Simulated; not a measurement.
The numbers below are computed, except where a source is named.
O+, 7 electrons, occupied as [He] 2s1.75 2p3 3s0.25 (fractional occupations, a model configuration). Level of theory: scalar-relativistic Kohn-Sham, BLYP, spin-polarised, spherical densities, point nucleus; open shells are filled with parallel spins first (a radial shooting solver on a logarithmic mesh with Libxc functionals).

Unscreened Slater integrals over Kohn-Sham orbitals (cm^-1). They are taken over the spin-up orbitals.

| integral | value |
|---|---|
| F0(3s,3s) | 51925 |
| F0(3s,2p) | 68640 |
| G1(3s,2p) | 5028.1 |
| F0(3s,2s) | 68575 |
| G0(3s,2s) | 3860.4 |
| F0(3s,1s) | 74818 |
| G0(3s,1s) | 1771.9 |
| F0(2p,2p) | 190970 |
| F2(2p,2p) | 87138 |
| F0(2p,2s) | 188690 |
| G1(2p,2s) | 114740 |
| F0(2p,1s) | 271470 |
| G1(2p,1s) | 31405 |
| F0(2s,2s) | 188030 |
| F0(2s,1s) | 266270 |
| G0(2s,1s) | 20537 |
| F0(1s,1s) | 1035900 |

Derived for the open shells (J is the average intra-shell exchange parameter used in DFT+U). 2p: J = F2/5 = 17430 cm^-1.

The calculation behind this took 0.19 s (wall time) on one thread (processor not recorded).
